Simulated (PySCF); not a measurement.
A survey of $^{29}$Si NMR shifts

- shielding tensors at PBE0/pcSseg-1 (GIAO)
- geometry from GFN2-xTB
- run in PySCF
- no relativistic terms, no solvent model, one conformer, equivalent nuclei averaged

Shieldings were converted by a linear fit to measured shifts: $^{29}$Si: δ = 279.94 − 0.822σ (rms 8.9 ppm, 72 shifts, 25.8 ppm with the 6 outliers that the fit left out vs TMS, solution or neat liquid). A few per cent of atoms miss by over 2 rms, more outside the fitted compound classes.

Problem. Give the $^{29}$Si shifts of `[SiH3]CN([SiH2]Cl)C1CC1`, `CC#C[Si]1(C#N)[SiH2]C[SiH2]1`, `C=C1CC=C[SiH2]S1`, `C=Cc1cc(Cl)n([SiH3])n1`.

Solution. 
| compound | environment | δ (ppm) |
| --- | --- | --- |
| [SiH3:1][CH2:2][N:3]([SiH2:4][Cl:5])[CH:6]1[CH2:7][CH2:8]1 | Si4: silicon bonded to Cl, N, 2 H | -31.2 |
| [SiH3:1][CH2:2][N:3]([SiH2:4][Cl:5])[CH:6]1[CH2:7][CH2:8]1 | Si1: silicon bonded to C, 3 H | -71.0 |
| [CH3:1][C:2]#[C:3][Si:4]1([C:5]#[N:6])[SiH2:7][CH2:8][SiH2:9]1 | Si7/9: silicon bonded to C, Si, 2 H, in a 4-membered ring (×2) | -42.1 |
| [CH3:1][C:2]#[C:3][Si:4]1([C:5]#[N:6])[SiH2:7][CH2:8][SiH2:9]1 | Si4: silicon bonded to 2 C, 2 Si, in a 4-membered ring | -53.0 |
| C=C1CC=C[SiH2]S1 | silicon bonded to C, S, 2 H, in a 6-membered ring | -46.8 |
| C=Cc1cc(Cl)n([SiH3])n1 | silicon bonded to N, 3 H | -46.9 |

Problem. Order these by $^{29}$Si shift, lowest first.
A. FC(F)(F)[SiH2]SC1CC1
B. C#C[SiH2]SC1CC1
C. CS/C(=C/C(F)F)[SiH2]F
D. C=Nc1ccn([SiH2]Cl)c1

Solution. B (-53.1 ppm, silicon bonded to C, S, 2 H), A (-35.4 ppm, silicon bonded to C, S, 2 H), D (-23.7 ppm, silicon bonded to Cl, N, 2 H), C (-11.3 ppm, silicon bonded to C, F, 2 H).

Time and hardware: 8 timed runs behind this (PBE0/pcSseg-1 NMR shielding; inputs of 15 to 20 atoms) took 23 s to 1.7 min of wall time each (median 73 s), on one thread of various Arm Neoverse and Intel Xeon processors. The hosts were shared, so the times are rough.
